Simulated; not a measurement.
BeC4⁻. Charge -1, multiplicity 2. Geometry PBE0-D4/def2-TZVP, that of the neutral singlet; atoms count from 1.

| atom | x (Å) | y (Å) | z (Å) |
| --- | --- | --- | --- |
| Be1 | -0.808 | -0.165 | 0.418 |
| C2 | 0.466 | 0.369 | 1.503 |
| C3 | 0.299 | -0.060 | -0.923 |
| C4 | -0.826 | -0.442 | -1.317 |
| C5 | 0.869 | 0.298 | 0.319 |

The highest occupied level of the charge -1 doublet lies above zero (up to 0.04 eV). By energy differences its removal costs 1.86 eV (vertical, to the charge 0 singlet, at PBE0-D4/def2-TZVPD); a positive level beside a positive removal energy at the same level points to self-interaction error. The structure comes from a short search, and lower isomers may exist.

Q: Estimate the Mulliken populations from the PBE0/def2-TZVPD orbitals of the program.

A: 
| atom | charge (e) | spin (α − β) |
| --- | --- | --- |
| Be1 | -0.22 | 0.71 |
| C2 | -0.18 | 0.10 |
| C3 | -0.21 | 0.05 |
| C4 | -0.18 | 0.10 |
| C5 | -0.21 | 0.05 |
Mulliken values and Mayer orders depend strongly on the basis. With diffuse functions, as here, like atoms can get unlike values, and bond orders can come out too low or too high.

Q: Where does the spin sit?

A: Summed by element: Be 0.71, C 0.29, of 1 unpaired in all. Largest on single atoms: Be1 0.71, C2 0.10, C4 0.10.

Q: And the Mayer bond orders between bonded heavy atoms (over 0.3)?

A: Be1–C2 0.51 (1.76 Å); Be1–C3 0.73 (1.74 Å); Be1–C4 0.51 (1.76 Å); Be1–C5 0.73 (1.74 Å); C2–C5 2.13 (1.25 Å); C3–C4 2.13 (1.25 Å); C3–C5 0.94 (1.41 Å). Values over 0.3 also appear between atoms too far apart for a bond (C2–C4 0.83 at 3.21 Å); they arise where an orbital or an unpaired electron spreads over both atoms.
